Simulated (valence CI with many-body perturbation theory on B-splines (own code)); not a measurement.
## Fr LXV in brief

Level of theory: valence CI with perturbative core correlation (CI+MBPT): five valence electrons over a frozen Dirac-Fock core [Ar], radial functions for each j: 7 s, 7 p, 8 d, 6 f, 4 g, 1 h, with the one-electron correlation potential Σ1 (screened to all orders), the two-electron term Σ2, the three-electron term Σ3, Breit, model QED; selected single and double excitations, second order for the rest (own B-spline code, finite nucleus).

The last digits are not significant, and no measured levels were compared; by estimate large intervals hold to a few tenths of a per cent, small ones and those within an open d or f shell to about a per cent. The list stops below the first excitations out of the core. Only levels of the ground parity were solved; by the run's estimate the other parity begins above the list, which can be wrong where configurations are misplaced.

Levels are named by their leading jj configuration (3d3/2^4 stands for four electrons in 3d with j = 3/2), which in mixed levels can hold well under half, so a name can repeat and another be missing.

Rates and lifetimes use the calculated energies. Strong lines usually hold to 10 to 20 %, long lifetimes can be off by a factor of two.

Problem. What is the ground level?

Solution. (3d3/2^4 3d5/2) J=5/2, composition 28 % 3d5 2D + 23 % 3d5 4P + 20 % 3d5 2F, g = 1.228.

Problem. How well does LS coupling describe the low levels?

Solution. Among the lowest 18 levels the leading LS term, summed over configurations, holds 49 % on average. For single configurations the figures are 49 % in LS and 99 % in jj coupling. Terms mix most in the J = 5/2 level at 0.00 eV, where the leading one holds 28 %.

Problem. What is the ionisation energy?

Solution. 7172.3 eV; NIST lists 7172 ± 24 eV (theoretical).

Run time: the calculation behind this took 2.4 min on one thread of Intel Xeon Platinum 8259CL (Skylake/Cascade Lake). The host was shared with other jobs.
